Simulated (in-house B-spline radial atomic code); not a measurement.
Spin-orbit splittings of orbital energies (j = l + 1/2 less j = l - 1/2) and ratios of mean radii (lower j over upper j) along the 7-electron series, configuration [He] 2s2 2p3. Computed with a B-spline radial code for spherical atoms: Dirac-Hartree-Fock, average of the configuration, finite nuclei.

```json
{"ion": "Po77+", "Z": "84", "splitting of 2p (eV)": "2621.94", "radius ratio of 2p": "0.85788"}
{"ion": "At78+", "Z": "85", "splitting of 2p (eV)": "2773.64", "radius ratio of 2p": "0.85389"}
{"ion": "Rn79+", "Z": "86", "splitting of 2p (eV)": "?", "radius ratio of 2p": "?"}
{"ion": "Fr80+", "Z": "87", "splitting of 2p (eV)": "?", "radius ratio of 2p": "?"}
{"ion": "Ra81+", "Z": "88", "splitting of 2p (eV)": "3275.28", "radius ratio of 2p": "0.84143"}
{"ion": "Ac82+", "Z": "89", "splitting of 2p (eV)": "3459.33", "radius ratio of 2p": "0.8371"}
```

**Question.** Fill in the row of Rn79+.

**Answer.** splitting of 2p (eV): 2932.81; radius ratio of 2p: 0.84982.

**Question.** Fill in the row of Fr80+.

**Answer.** splitting of 2p (eV): 3099.92; radius ratio of 2p: 0.84567.

**Question.** With what power of Z does the column «splitting of 2p (eV)» change over this range?

**Answer.** A fit of the logarithm of its size against log Z from Z = 84 to 89 has slope 4.79. An unscreened hydrogenic electron would give 4 at low Z; screening and relativity both raise the apparent power.

Time and hardware: 6 timed runs behind this took 0.23 to 0.38 s of wall time each (median 0.33 s), on one thread (processor not recorded).
